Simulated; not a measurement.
All-electron atom: N I in [He] 2s2 2p3 (the NIST ground configuration).

All-electron calculation, Dirac Kohn-Sham, PBE, spin-unpolarised, spherical densities, finite nucleus; open shells are shared between the two j in proportion to 2j + 1; Fermi nuclear charge, rms radius 2.5582 fm. Program: a radial shooting solver on a logarithmic mesh with Libxc functionals.

Energy parts (hartree):
total: -54.45303
kinetic: 54.34802
electron-nucleus: -128.11676
Hartree: 25.88231
exchange-correlation: -6.56661

Orbitals (lengths in bohr, moments of r in powers of bohr; r(90%) holds 90 % of the orbital's charge):
| orbital | occ. | eigenvalue (hartree) | r(90%) | <r^4> | <1/r> | <r^2> |
|---|---|---|---|---|---|---|
| 1s1/2 | 2 | -14.13791 | 0.412 | 0.01343 | 6.642 | 0.07140 |
| 2s1/2 | 2 | -0.68289 | 2.12 | 8.936 | 1.103 | 2.115 |
| 2p1/2 | 1 | -0.26100 | 2.60 | 22.57 | 0.9387 | 2.915 |
| 2p3/2 | 2 | -0.26030 | 2.60 | 22.69 | 0.9374 | 2.922 |

The highest occupied level is 2p3/2 at -7.083 eV. For comparison, the ionisation energy in NIST's Atomic Spectra Database is 14.534 eV (measured). In exact Kohn-Sham theory the highest level is minus the ionisation energy, but local and semilocal functionals leave it too shallow, through self-interaction and a potential that decays too fast; potentials with the right tail come closer. The density falls to 0.001 e/bohr^3 at r = 3.47 bohr.

Beside tabulated values, note that spin-unpolarised runs miss the spin-polarisation part of the exchange energy of open shells.

Cost: the run behind this took 0.05 s of wall time on one thread (processor not recorded).
